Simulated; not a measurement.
The numbers below are computed, except where a source is named.
All-electron atom: Np LXXI in [Ar] 3d5.

Level of theory: scalar-relativistic Kohn-Sham, exchange-only LDA, spin-polarised, spherical densities, point nucleus; open shells are filled with parallel spins first (spin-orbit coupling, left out, can overturn this in heavy ions) (a radial shooting solver on a logarithmic mesh with Libxc functionals).

Energy parts (Ry):
total: -46948.0530
kinetic: 57200.2323
electron-nucleus: -109149.8387
Hartree: 5528.0878
exchange: -526.5343

Orbitals (lengths in bohr, moments of r in powers of bohr; r(max) is where P^2 peaks; r(90%) holds 90 % of the orbital's charge):
[
 {"orbital": "1s up", "occ.": "1", "eigenvalue (Ry)": "-9150.285", "<r^2>": "0.0002535", "r(max)": "0.007959", "r(90%)": "0.0249", "<1/r>": "125.4"},
 {"orbital": "1s down", "occ.": "1", "eigenvalue (Ry)": "-9150.208", "<r^2>": "0.0002534", "r(max)": "0.007959", "r(90%)": "0.0249", "<1/r>": "125.5"},
 {"orbital": "2s up", "occ.": "1", "eigenvalue (Ry)": "-2029.468", "<r^2>": "0.003749", "r(max)": "0.04739", "r(90%)": "0.0876", "<1/r>": "29.68"},
 {"orbital": "2s down", "occ.": "1", "eigenvalue (Ry)": "-2027.124", "<r^2>": "0.003744", "r(max)": "0.04736", "r(90%)": "0.0876", "<1/r>": "29.71"},
 {"orbital": "2p up", "occ.": "3", "eigenvalue (Ry)": "-1746.282", "<r^2>": "0.003362", "r(max)": "0.04060", "r(90%)": "0.0856", "<1/r>": "24.59"},
 {"orbital": "2p down", "occ.": "3", "eigenvalue (Ry)": "-1744.230", "<r^2>": "0.003355", "r(max)": "0.04057", "r(90%)": "0.0855", "<1/r>": "24.61"},
 {"orbital": "3s up", "occ.": "1", "eigenvalue (Ry)": "-766.2107", "<r^2>": "0.02240", "r(max)": "0.1314", "r(90%)": "0.205", "<1/r>": "11.41"},
 {"orbital": "3s down", "occ.": "1", "eigenvalue (Ry)": "-763.2951", "<r^2>": "0.02246", "r(max)": "0.1315", "r(90%)": "0.205", "<1/r>": "11.38"},
 {"orbital": "3p up", "occ.": "3", "eigenvalue (Ry)": "-685.9031", "<r^2>": "0.02352", "r(max)": "0.1334", "r(90%)": "0.212", "<1/r>": "9.986"},
 {"orbital": "3p down", "occ.": "3", "eigenvalue (Ry)": "-683.0817", "<r^2>": "0.02360", "r(max)": "0.1335", "r(90%)": "0.212", "<1/r>": "9.961"},
 {"orbital": "3d up", "occ.": "5", "eigenvalue (Ry)": "-626.0788", "<r^2>": "0.01892", "r(max)": "0.1076", "r(90%)": "0.196", "<1/r>": "9.258"},
 {"orbital": "3d down", "occ.": "0", "eigenvalue (Ry)": "-622.6212", "<r^2>": "0.01901", "r(max)": "0.1077", "r(90%)": "0.196", "<1/r>": "9.242"}
]

The highest occupied level is 3d up at -8518.2 eV. Spin moment in Bohr magnetons: 5.

Time and hardware: the calculation behind this took 0.14 s on one thread (processor not recorded).
